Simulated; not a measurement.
Species: La. Configuration: [Xe] 5d1 6s2.

Method: scalar-relativistic Kohn-Sham, LDA (Slater exchange, Perdew-Zunger correlation), spin-unpolarised, spherical densities, point nucleus; computed with a radial shooting solver on a logarithmic mesh with Libxc functionals.

Energy parts (Ry):
| part | energy |
|---|---|
| total | -16973.7482 |
| kinetic | 17950.6060 |
| electron-nucleus | -41090.2070 |
| Hartree | 6559.1373 |
| exchange-correlation | -393.2846 |

Orbitals (lengths in bohr, moments of r in powers of bohr; <r^-3> diverges for s and p1/2; r(90%) holds 90 % of the orbital's charge):
orbital	occ.	eigenvalue (Ry)	<r^4>	r(90%)	<r^-3>	<1/r>
1s	2	-2845.295	1.923e-06	0.0452	-	61.96
2s	2	-453.0236	0.0003194	0.166	-	14.27
2p	6	-406.2322	0.0002329	0.153	7480	13.55
3s	2	-96.86341	0.01315	0.419	-	5.163
3p	6	-81.92037	0.01372	0.425	1483	4.896
3d	10	-60.39340	0.01149	0.407	203.7	4.645
4s	2	-19.53447	0.3404	0.941	-	2.153
4p	6	-14.67060	0.4481	1.01	318.7	1.985
4d	10	-7.63115	0.7637	1.16	35.70	1.725
5s	2	-2.87124	10.85	2.23	-	0.8541
5p	6	-1.65189	21.03	2.64	47.27	0.7273
6s	2	-0.28060	723.7	6.41	-	0.2884
5d	1	-0.23578	231.6	4.77	2.288	0.4407
6p	0	-0.10394	2544	8.76	3.407	0.2120
7s	0	-0.00641	157200	23.7	-	0.08979

The highest occupied level is 5d at -3.208 eV. Summed over all electrons, <r^2> = 94.39 bohr^2, which gives a Langevin (diamagnetic) susceptibility term of -74.8 x 10^-6 cm^3/mol.

Cost: the calculation behind this needed 0.18 s of wall time on one thread (processor not recorded).
